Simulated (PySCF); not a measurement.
**Spin states and ions at one geometry of Th(NH)2**

PySCF 2.14.0, RKS B3LYP, Th Stuttgart RSC 1997 with ECP60, N def2-SVP, H def2-SVP; non-relativistic Hamiltonian with scalar-relativistic core potentials where named; density fitting; no spin-orbit coupling; singlets restricted, open shells unrestricted. The geometry is relaxed for charge 0, singlet, vacuum:

```xyz
5

Th    1.0249    0.0732    0.0000
N    -0.0644   -0.0046    1.6768
H    -0.8282   -0.0591    2.3519
N    -0.0644   -0.0046   -1.6768
H    -0.8282   -0.0591   -2.3519
```

Energies count from the relaxed state; an electron taken off or put on is at rest in vacuum. Charges and spins are Mulliken's.

Q: Order these states by energy, lowest first.
A. charge 0, singlet, vacuum
B. charge +1, doublet, vacuum
C. charge -1, doublet, vacuum
D. charge 0, triplet, vacuum

A: C (-0.84 eV), A (0.00 eV), D (2.31 eV), B (7.79 eV).

Q: How do charge and spin on the first atom follow?

A: 
```
                     state  spin squared  charge on Th1 (e)  spin on Th1 (e)  dipole about the centre of mass (D)
 charge 0, singlet, vacuum          0.00               0.74             0.00                                 4.85
 charge 0, triplet, vacuum          2.01               0.61             1.11                                 0.88
charge +1, doublet, vacuum          0.78               1.40            -0.09                                 2.44
charge -1, doublet, vacuum          0.75              -0.10             1.02                                 2.09
```

With an electron taken off (doublet) the charges change, summed by element, by Th +0.66 e, N +0.17 e, H +0.17 e. The vertical ionisation energy is 7.79 eV, against −ε(HOMO) = 5.62 eV of the relaxed state. The level lies 2.2 eV too high, as is usual for semilocal functionals and global hybrids, which keep a self-interaction error.

With an electron put on (doublet) the charges change, summed by element, by Th -0.85 e, N -0.06 e, H -0.09 e. The vertical electron affinity is 0.84 eV, against −ε(LUMO) = 2.31 eV of the relaxed state. The basis has no diffuse functions, which an added electron needs. The added electron's level lies above zero.

Open shells may have lower solutions than those found.

Run times: 6 timed runs behind this (inputs of 5 atoms) needed 4.9 s to 1.7 min of wall time each (median 23 s), on 2 threads of Arm Neoverse V1. The hosts were shared with other jobs.
